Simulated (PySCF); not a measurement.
## Structure elucidation problem

An unknown has the formula C8H9FO. Its calculated NMR data are:

1H NMR (400 MHz, computed): δ 5.08 (m, 1H), 5.03 (m, 1H), 4.83 (m, 1H), 4.82 (m, 1H), 4.04 (q, 2H), 1.41 (t, 3H).

13C{1H} NMR (computed): δ 150.0 (C), 149.6 (C), 147.8 (C), 146.4 (C), 98.2 (CH2), 92.8 (CH2), 67.6 (CH2), 16.5 (CH3).

Calculated, not measured (PySCF): structure optimised with PBE0-D3(BJ)/def2-SVP, PBE0/pcSseg-1 with gauge-including orbitals. One conformer, non-relativistic, averaged over atoms made equivalent by symmetry, fast rotation or ring inversion, no solvent model.

Referencing at the same level of theory: TMS for 1H and 13C.

Task: Which candidate is it?
A. C#C/C(=C/CF)OC(=C)C
B. C=C1C(=C)C(OCC)=C1F
C. C#C[C@@H]1C[C@@H](F)/C1=C\OC
D. CCOc1ccccc1F

Result: B. 

Rings plus π bonds: 4 (1 ring in the answer). 8 carbon signals for 8 carbons: no two carbons are equivalent. Carbon types of the structure: 4 × C, 3 × CH2, 1 × CH3, which accounts for all hydrogens. δC 150.0: alkene carbon bearing oxygen; an sp2 carbon further deshielded by the attached heteroatom. δC 149.6: β carbon of an enol-ether or enamine type C=C. δC 147.8, 146.4: fully substituted alkene carbon; as expected for a trigonal carbon in a double bond. δC 98.2, 92.8: terminal =CH2 carbon. δC 67.6: sp3 CH2 bonded to O; the inductive effect lowers its shielding.

The others: C#C/C(=C/CF)OC(=C)C has carbons computed at 163.1, 138.7, 133.9, 96.1, 87.0, 80.0, 78.7, 22.2, with a different DEPT pattern; CCOc1ccccc1F has carbons computed at 160.0, 151.3, 128.3, 124.1, 121.9, 114.4, 61.7, 13.6, with a different DEPT pattern; C#C[C@@H]1C[C@@H](F)/C1=C\OC would give 7 signals for carbon-bound and other non-exchanging H, not 6.

Splittings by 19F in the carbon and heteronuclear signals aren't shown, as no couplings were computed. Shifts are as computed. Against solution values, carbons near 30 ppm lie about +2 ppm off and those near 130 ppm about +5 ppm. Of 1309 compounds with measured shifts, 239 miss one by over three times the rms of a fit or turn the order of signals round; such compounds aren't used in these exercises. No couplings were computed; multiplicities are counted from neighbouring protons, with m where these are inequivalent, close in shift, in a saturated or five-membered ring or joined by F or P, and br s for small geminal =CH2 splittings.

Cost: 4 timed runs behind this (PBE0/pcSseg-1 NMR shielding; inputs of 19 atoms) took 51 to 93 s of wall time each, on one thread of Arm Neoverse N1 or Intel Xeon Platinum 8259CL. The hosts were shared, so the times are rough.
